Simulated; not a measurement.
The gradient vanishes at this geometry of C3H10Si.

```xyz
14

Si     1.6636     0.2506    -0.1525
C     -0.9902     1.0934     0.4123
C     -0.6626    -1.3788    -0.0761
C     -0.2078     0.0518    -0.4017
H      2.4219    -0.7332    -0.9908
H      2.1084     1.6326    -0.5235
H      2.0175     0.0135     1.2851
H     -0.7031     2.1230     0.1523
H     -0.8207     0.9634     1.4930
H     -2.0742     0.9944     0.2377
H     -1.7440    -1.4971    -0.2545
H     -0.1397    -2.1289    -0.6876
H     -0.4778    -1.6244     0.9819
H     -0.3912     0.2396    -1.4756
```
Charge 0, spin multiplicity 1.

### Question
Is this stationary point a minimum or a saddle point for PBE/def2-TZVP, restricted? Give the evidence from the Hessian.

### Answer
Minimum. Harmonic wavenumbers (cm⁻¹): 134, 210, 216, 220, 275, 346, 561, 613, 656, 875, 889, 897, 913, 914, 954, 998, 1075, 1146, 1217, 1277, 1346, 1367, 1433, 1442, 1452, 1454, 2145, 2153, 2156, 2940, 2950, 2952, 3011, 3012, 3030, 3032. Another start of this set ends 23.7 kcal/mol lower at this level (C[SiH](C)C; C3v).
